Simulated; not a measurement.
Consider the redistribution: `CO[SiH2]CCl` + `N[SiH]([SiH3])Cl` → `[SiH3][SiH2]CCl` + `CO[SiH](N)Cl`.

Calculated with an electronic-structure code (gas phase, PBE0-D4/def2-TZVP geometries, no zero-point term in ΔE). CCSD(T)/CBS adds triple-zeta CCSD(T) − MP2 to the extrapolated MP2 energy (def2 sets, frozen cores). Each species was taken in one conformer, which may not be the lowest.

```csv
species,MP2/def2-QZVPP energy (Eh)
`CO[SiH2]CCl`,-904.22973
`N[SiH]([SiH3])Cl`,-1096.19402
`[SiH3][SiH2]CCl`,-1080.05145
`CO[SiH](N)Cl`,-920.37985
```

Q: Work out ΔE.

A: ΔE = (-1080.05145) + (-920.37985) − (-904.22973) − (-1096.19402) = -0.00755 Eh = -19.8 kJ/mol. CCSD(T)/CBS gives -19.7 kJ/mol.

Largest T1 diagnostic among the species: 0.011.

Wall times of runs on species here: PBE0-D4/def2-TZVP vibrational analysis (3 runs), 2.7 to 3.4 min each. They ran on 2 to 4 threads of Arm Neoverse V1 or Arm Neoverse V2 (where recorded). Some shared hosts; development build.
